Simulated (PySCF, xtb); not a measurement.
CH9NO2Si2, SMILES [SiH3]NC[SiH](O)O. Other conformers were not sampled.

Harmonic wavenumbers (cm⁻¹) from xtb 6.7.1 with GFN2-xTB at its own minimum, in rising order: 36, 52, 99, 146, 179, 235, 258, 280, 299, 331, 495, 565, 604, 681, 707, 734, 752, 788, 798, 810, 828, 831, 868, 901, 943, 1140, 1143, 1271, 1373, 1484, 2169, 2227, 2240, 2260, 2898, 2983, 3450, 3665, 3686.

Q: What does PySCF with B3LYP-D3(BJ)/def2-SVP give at its own minimum? (An estimate is asked for; the answer gives what the named calculation found.)

A: 34, 56, 119, 181, 205, 247, 253, 319, 354, 428, 598, 653, 672, 707, 717, 795, 811, 843, 871, 904, 923, 958, 964, 982, 1007, 1099, 1184, 1265, 1396, 1452, 2175, 2227, 2232, 2236, 2990, 3063, 3559, 3735, 3872. Paired by order, the mean absolute difference is 54 cm⁻¹ and the zero-point energies are 64.6 and 67.3 kcal/mol.
